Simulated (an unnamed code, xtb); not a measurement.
Relative energy of two isomers of C4H9BeCl

We compare a, `CC(C)[CH2][Be][Cl]`, a singlet, with b, `CCC[CH2][Be][Cl]`, a singlet. Both are isolated molecules in the gas phase, relaxed with B3LYP-D3(BJ)/def2-SVP; the shapes shown needn't be the lowest conformers.

a (Å):

```xyz
15

C     0.3605   -0.4770    0.8263
C     1.6359    0.2027    0.2798
C     2.8565   -0.1439    1.1375
C     1.4510    1.7195    0.1750
Be   -0.0962   -0.0227    2.3724
Cl   -0.6186    0.4503    4.0508
H    -0.4875   -0.2812    0.1399
H     0.4903   -1.5776    0.8096
H     1.8288   -0.1790   -0.7408
H     2.7341    0.2356    2.1690
H     3.7791    0.3022    0.7321
H     3.0077   -1.2335    1.2013
H     0.5861    1.9771   -0.4571
H     2.3404    2.2096   -0.2532
H     1.2785    2.1654    1.1722
```

b (Å):

| atom | x (Å) | y (Å) | z (Å) |
| --- | --- | --- | --- |
| C | 0.5375 | -1.0036 | 0.6897 |
| C | 1.6104 | -0.3171 | -0.1547 |
| C | 2.5429 | 0.6088 | 0.6353 |
| C | 1.8288 | 1.7974 | 1.3124 |
| Be | 0.6967 | 1.4614 | 2.4956 |
| Cl | -0.4840 | 1.2445 | 3.8683 |
| H | 0.9806 | -1.5458 | 1.5425 |
| H | -0.0401 | -1.7317 | 0.0988 |
| H | -0.2015 | -0.2897 | 1.0954 |
| H | 1.1262 | 0.2595 | -0.9639 |
| H | 2.2190 | -1.0893 | -0.6562 |
| H | 3.0736 | 0.0089 | 1.3980 |
| H | 3.3262 | 0.9793 | -0.0497 |
| H | 2.5871 | 2.4650 | 1.7682 |
| H | 1.3452 | 2.4208 | 0.5319 |

Question: Which of the two would you expect CCSD(T)/def2-SVP + ΔMP2/def2-TZVPP electronic energies to favour?

Answer: Structure a; the calculation gives E(b) − E(a) = +2.6 kcal/mol.

How the difference moves with the method:

```tsv
level	geometry	E(b) − E(a) (kcal/mol)	departure from the last row (kcal/mol)	job, with rough time for the two
GFN2-xTB	GFN2-xTB	+2.4	−0.2	optimisation
HF/STO-3G	GFN2-xTB	+1.8	−0.8	single point, 0.48 s
r2SCAN-D4/def2-SVP	GFN2-xTB	+2.1	−0.5	single point, 6.2 s
B3LYP-D3(BJ)/def2-SVP	B3LYP-D3(BJ)/def2-SVP	+1.7	−0.9	optimisation, 62 s
HF/def2-SVP	B3LYP-D3(BJ)/def2-SVP	+2.2	−0.5	part of the CCSD(T) run
MP2/def2-SVP	B3LYP-D3(BJ)/def2-SVP	+3.0	+0.3	part of the CCSD(T) run
CCSD(T)/def2-SVP	B3LYP-D3(BJ)/def2-SVP	+2.8	+0.1	single point
CCSD(T)/def2-SVP + ΔMP2/def2-TZVPP	B3LYP-D3(BJ)/def2-SVP	+2.6		single point, 80 s
```

As drawn, both hold the same kinds of bond in the same numbers. Structure a has 2 methyl groups, b 1.

None of the levels shown reverses the order. The largest departure from CCSD(T)/def2-SVP + ΔMP2/def2-TZVPP is that of B3LYP-D3(BJ)/def2-SVP, 0.9 kcal/mol. The last row adds to CCSD(T) the change of the MP2 difference between the two basis sets, here −0.1 kcal/mol.

With harmonic frequencies from B3LYP-D3(BJ)/def2-SVP (ideal gas, rigid rotor, one conformer each, 400 K, 1 atm): the zero-point term adds +0.3 kcal/mol; ΔH is +2.9 and ΔG +2.7 kcal/mol.

The correlated steps freeze 9 core orbitals; the last core shell of Be is correlated, in a basis made for valence electrons. Mirror images aren't counted in ΔG. Programs: unnamed code, xtb 6.7.1; the last row on 2 threads of Arm Neoverse V1 on a shared host.
